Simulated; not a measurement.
Correlation energies from several functionals, in hartree. Species: Cm+ [Rn] 5f7 7s2; Mc [Rn] 5f14 6d10 7s2 7p3. Method: non-relativistic Kohn-Sham, exchange-only LDA, spin-polarised, spherical densities, point nucleus; computed with a radial shooting solver on a logarithmic mesh with Libxc functionals. Every spin shell is full or empty, so the densities are truly spherical. Functionals are evaluated on that one density, not self-consistently.

functional      Cm+       Mc
PW92        -10.088  -12.514
PZ          -10.092  -12.531
Wigner      -5.0564  -6.1763
Chachiyo    -9.9765  -12.392
LYP         -5.1880  -6.3888
PW91        -6.4368  -8.1322
AM05        -9.5402  -11.881
TPSS        -6.0061  -7.6055
revTPSS     -6.0536  -7.6583
SCAN        -6.0824  -7.6689
r2SCAN      -6.0934  -7.6707
Tao-Mo      -5.8927  -7.4805

Time and hardware: of two timed runs behind this, the shorter needed 0.48 s of wall time and the longer 0.56 s, on one thread (processor not recorded).
